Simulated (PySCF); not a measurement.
# Two-component Hartree-Fock for Rn⁴⁺ (radon, charge +4)

Start: [Xe] 4f14 5d10 6s2 6p2; 6p1/2 filled at m_j = -1/2, +1/2. Calculated with PySCF 2.14 in x2c-TZVPall-2c: generalised Hartree-Fock with the X2C-1e Hamiltonian and a Gaussian nucleus; one run each with spin-orbit coupling (SO) switched off, then screened by Boettger's factors.

```json
{"spinor shell": "1s1/2", "electrons": "2", "ε, spin-free (eV)": "-99027.5", "ε, screened SO (eV)": "-98974.6", "weight of nominal j (screened SO)": "1.000", "rms radius, screened SO (bohr)": "0.0169"}
{"spinor shell": "2s1/2", "electrons": "2", "ε, spin-free (eV)": "-18236.1", "ε, screened SO (eV)": "-18218.7", "weight of nominal j (screened SO)": "1.000", "rms radius, screened SO (bohr)": "0.0683"}
{"spinor shell": "2p1/2", "electrons": "2", "ε, spin-free (eV)": "-15500.1", "ε, screened SO (eV)": "-17504.1", "weight of nominal j (screened SO)": "1.000", "rms radius, screened SO (bohr)": "0.0575"}
{"spinor shell": "3s1/2", "electrons": "2", "ε, spin-free (eV)": "-4583.5", "ε, screened SO (eV)": "-4577.0", "weight of nominal j (screened SO)": "1.000", "rms radius, screened SO (bohr)": "0.174"}
{"spinor shell": "3p1/2", "electrons": "2", "ε, spin-free (eV)": "-3799.0", "ε, screened SO (eV)": "-4254.2", "weight of nominal j (screened SO)": "1.000", "rms radius, screened SO (bohr)": "0.166"}
{"spinor shell": "3p3/2", "electrons": "4", "ε, spin-free (eV)": "-3799.0", "ε, screened SO (eV)": "-3623.1", "weight of nominal j (screened SO)": "1.000", "rms radius, screened SO (bohr)": "0.183"}
{"spinor shell": "3d3/2", "electrons": "4", "ε, spin-free (eV)": "-3029.5", "ε, screened SO (eV)": "-3105.3", "weight of nominal j (screened SO)": "1.000", "rms radius, screened SO (bohr)": "0.160"}
{"spinor shell": "3d5/2", "electrons": "6", "ε, spin-free (eV)": "-3029.5", "ε, screened SO (eV)": "-2973.4", "weight of nominal j (screened SO)": "1.000", "rms radius, screened SO (bohr)": "0.165"}
{"spinor shell": "4s1/2", "electrons": "2", "ε, spin-free (eV)": "-1168.3", "ε, screened SO (eV)": "-1165.6", "weight of nominal j (screened SO)": "1.000", "rms radius, screened SO (bohr)": "0.379"}
{"spinor shell": "4p1/2", "electrons": "2", "ε, spin-free (eV)": "-907.23", "ε, screened SO (eV)": "-1022.3", "weight of nominal j (screened SO)": "1.000", "rms radius, screened SO (bohr)": "0.381"}
{"spinor shell": "4p3/2", "electrons": "4", "ε, spin-free (eV)": "-907.23", "ε, screened SO (eV)": "-861.30", "weight of nominal j (screened SO)": "1.000", "rms radius, screened SO (bohr)": "0.416"}
{"spinor shell": "4d3/2", "electrons": "4", "ε, spin-free (eV)": "-612.61", "ε, screened SO (eV)": "-629.37", "weight of nominal j (screened SO)": "1.000", "rms radius, screened SO (bohr)": "0.420"}
{"spinor shell": "4d5/2", "electrons": "6", "ε, spin-free (eV)": "-612.61", "ε, screened SO (eV)": "-598.54", "weight of nominal j (screened SO)": "1.000", "rms radius, screened SO (bohr)": "0.431"}
{"spinor shell": "4f5/2", "electrons": "6", "ε, spin-free (eV)": "-290.69", "ε, screened SO (eV)": "-292.92", "weight of nominal j (screened SO)": "1.000", "rms radius, screened SO (bohr)": "0.440"}
{"spinor shell": "4f7/2", "electrons": "8", "ε, spin-free (eV)": "-290.69", "ε, screened SO (eV)": "-285.82", "weight of nominal j (screened SO)": "1.000", "rms radius, screened SO (bohr)": "0.443"}
{"spinor shell": "5s1/2", "electrons": "2", "ε, spin-free (eV)": "-272.50", "ε, screened SO (eV)": "-271.04", "weight of nominal j (screened SO)": "1.000", "rms radius, screened SO (bohr)": "0.821"}
{"spinor shell": "5p1/2", "electrons": "2", "ε, spin-free (eV)": "-193.49", "ε, screened SO (eV)": "-216.80", "weight of nominal j (screened SO)": "1.000", "rms radius, screened SO (bohr)": "0.871"}
{"spinor shell": "5p3/2", "electrons": "4", "ε, spin-free (eV)": "-193.49", "ε, screened SO (eV)": "-182.90", "weight of nominal j (screened SO)": "1.000", "rms radius, screened SO (bohr)": "0.951"}
{"spinor shell": "5d3/2", "electrons": "4", "ε, spin-free (eV)": "-100.09", "ε, screened SO (eV)": "-102.07", "weight of nominal j (screened SO)": "1.000", "rms radius, screened SO (bohr)": "1.12"}
{"spinor shell": "5d5/2", "electrons": "6", "ε, spin-free (eV)": "-100.09", "ε, screened SO (eV)": "-96.909", "weight of nominal j (screened SO)": "1.000", "rms radius, screened SO (bohr)": "1.15"}
{"spinor shell": "6s1/2", "electrons": "2", "ε, spin-free (eV)": "-66.801", "ε, screened SO (eV)": "-66.275", "weight of nominal j (screened SO)": "1.000", "rms radius, screened SO (bohr)": "1.88"}
{"spinor shell": "6p1/2", "electrons": "2", "ε, spin-free (eV)": "-50.290", "ε, screened SO (eV)": "-52.432", "weight of nominal j (screened SO)": "1.000", "rms radius, screened SO (bohr)": "2.10"}
```

Task: Where does 2p3/2 lie, and what is the 2p spin-orbit splitting (screened SO)?

Result: At -14749.4 eV, 2754.7 eV above 2p1/2.

```csv
quantity,spin-free,screened SO
E (hartree),-23533.35559,-23586.09471
M_J,0,0
⟨J²⟩,2.005,0.000
⟨L²⟩,2.003,1.533
⟨S²⟩,2.002,1.533
```

Breit and QED terms are absent; they matter most for the inner s and p1/2 levels.

Densities and radii are taken from the X2C orbitals without a picture-change correction, which distorts them close to the nucleus.

Without spin-orbit coupling the j labels of p, d and f shells carry no meaning; the spin-free column gives the mean over the occupied spinors of each nl shell.

Time and hardware: of two timed runs behind this, the shorter needed 4.9 s of wall time and the longer 10 s, on one thread of Intel Xeon Platinum 8488C. The hosts were shared, so the times are rough. Work shared with other runs, such as the integrals, isn't counted.
